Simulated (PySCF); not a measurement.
[Ce(OCH3)2]+ at several levels of theory

Computed with PySCF 2.14.0 (density fitting, no spin-orbit coupling) at the geometry relaxed with PBE0:

```xyz
11
[Ce(OCH3)2]+ (singlet in the valence; each metal's 4f electrons, 1 of them, lie in its core potential, out of spins and levels)
Ce    0.0000    0.0000   -1.0685
O     1.6556    0.0000    0.1444
C     2.6122    0.0000    1.1735
H     3.6286    0.0000    0.7484
H     2.4968    0.8936    1.8075
H     2.4968   -0.8936    1.8075
O    -1.6556    0.0000    0.1444
C    -2.6122    0.0000    1.1735
H    -3.6286    0.0000    0.7484
H    -2.4968   -0.8936    1.8075
H    -2.4968    0.8936    1.8075
```

```
    level                                                              basis    state  HOMO (eV)  gap (eV)  charge on Ce1 (e)  population of f-type functions on Ce1 (polarisation alone where 4f lies in the core)  dipole about the centre of mass (D)  largest force component (eV/Å)
     PBE0      Ce lcecp-1-SVP with ECP47, O def2-SVP, C def2-SVP, H def2-SVP  singlet     -11.82      5.58               1.49                                                                                  0.09                                 3.54                            0.01
CAM-B3LYP                                                           the same  singlet     -13.16      7.59               1.48                                                                                  0.10                                 3.80                            0.16
     PBE0  Ce lcecp-1-TZVP with ECP47, O def2-TZVP, C def2-TZVP, H def2-TZVP  singlet     -11.84      5.62               1.68                                                                                  0.12                                 3.76                            0.35
```

In the lcecp rows the 4f levels are missing from HOMO and gap, and the state counts the valence alone.

Charges are Mulliken's, which hang on the basis. The relaxation used the grid (50, 194), these runs (75, 302) or, all-electron (x2c bases, spin-free X2C Hamiltonian), (99, 590).

What does TPSS with Ce lcecp-1-SVP with ECP47, O def2-SVP, C def2-SVP, H def2-SVP give here?

state singlet, HOMO (eV) -10.46, gap (eV) 3.77, charge on Ce1 (e) 1.39, population of f-type functions on Ce1 (polarisation alone where 4f lies in the core) 0.09, dipole about the centre of mass (D) 3.17, largest force component (eV/Å) 0.61. Time: 11 s on 2 threads of Arm Neoverse V2 (shared host), from an already converged density.

In the first row's basis the gap widens with exact exchange: 3.8 eV for TPSS (none); 5.6 eV for PBE0 (a fixed share); 7.6 eV for CAM-B3LYP (rising or full at long range).

A frequency check found unstable modes (2, the lowest at -27 cm⁻¹), so the relaxed geometry is a saddle point, or these are noise. An lcecp potential fixes the number of 4f electrons, so in runs with it no electron can move into or out of that shell.
